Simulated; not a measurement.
H₄Al₂F₄N₂, charge +1, quartet, geometry from GFN2-xTB of the parent state (such geometries of metal compounds can be far from the true shape) (a state made from the parent by changing its charge; the spin is typed, not shown lowest); HF/STO-3G.

The input:
Input:
```yaml
crystal:
  periodic: [false, false, false]
  atoms:
    - {symbol: Al, position_ang: [1.33960302, -0.03754370, -0.02290209]}
    - {symbol: Al, position_ang: [-1.33960302, 0.03754370, 0.02290209]}
    - {symbol: N, position_ang: [0.03897850, 1.40301869, -0.02003304]}
    - {symbol: H, position_ang: [0.04165688, 2.00172129, -0.84482882]}
    - {symbol: H, position_ang: [0.07019173, 2.02423356, 0.78734413]}
    - {symbol: F, position_ang: [2.12685349, -0.03881342, 1.41993496]}
    - {symbol: F, position_ang: [2.07594863, -0.07897428, -1.49178681]}
    - {symbol: N, position_ang: [-0.03897850, -1.40301869, 0.02003304]}
    - {symbol: H, position_ang: [-0.07019173, -2.02423356, -0.78734413]}
    - {symbol: H, position_ang: [-0.04165688, -2.00172129, 0.84482882]}
    - {symbol: F, position_ang: [-2.07594863, 0.07897428, 1.49178681]}
    - {symbol: F, position_ang: [-2.12685349, 0.03881342, -1.41993496]}
basis:
  gaussian:
    orbitals: STO-3G
hamiltonian:
  xc: hf
total_charge: 1
magnetization: {spin_polarized: true, initial_magnetization: 3}
```

Write the output that the program gives for this input, abridged.


```
Functional definition: HF
675 factors; integrals over basis functions are off by at most 5.9e-5 eV
mean field evaluation 1: about -26648.5954 eV, gradient 3.1e1 eV
mean field evaluation 2: about -26648.7747 eV, gradient 3.1e1 eV
mean field evaluation 4: about -26658.1402 eV, gradient 3.5e0 eV
mean field evaluation 8: about -26658.5179 eV, gradient 1.0e-1 eV
mean field evaluation 16: about -26658.5050 eV, gradient 3.3e-1 eV
mean field evaluation 32: about -26657.4423 eV, gradient 6.7e0 eV
mean field evaluation 64: about -26657.9034 eV, gradient 3.7e0 eV
mean field evaluation 96: about -26663.2822 eV, gradient 1.9e-6 eV
mean field evaluation 128: about -26658.7137 eV, gradient 4.8e0 eV
mean field evaluation 160: about -26657.6916 eV, gradient 2.7e0 eV
mean field evaluation 192: about -26654.8483 eV, gradient 2.8e0 eV
mean field evaluation 224: about -26663.2482 eV, gradient 4.7e-1 eV
mean field evaluation 256: about -26661.1965 eV, gradient 2.3e0 eV
mean field evaluation 288: about -26660.4005 eV, gradient 1.4e1 eV
mean field evaluation 320: about -26660.3709 eV, gradient 6.4e0 eV
mean field -26663.28223895 eV, -979.8575492596 hartree, gradient 1.8e-6 eV, S^2 3.754952; 8 other end points of the search recorded, 0 dependent functions left out
reference -26663.28223895 eV, -979.8575492596 hartree; 41, 38 occupied and 11, 14 virtual orbitals, 675 factors
Total energy: -26663.28223895 eV, -979.8575492596 hartree
```
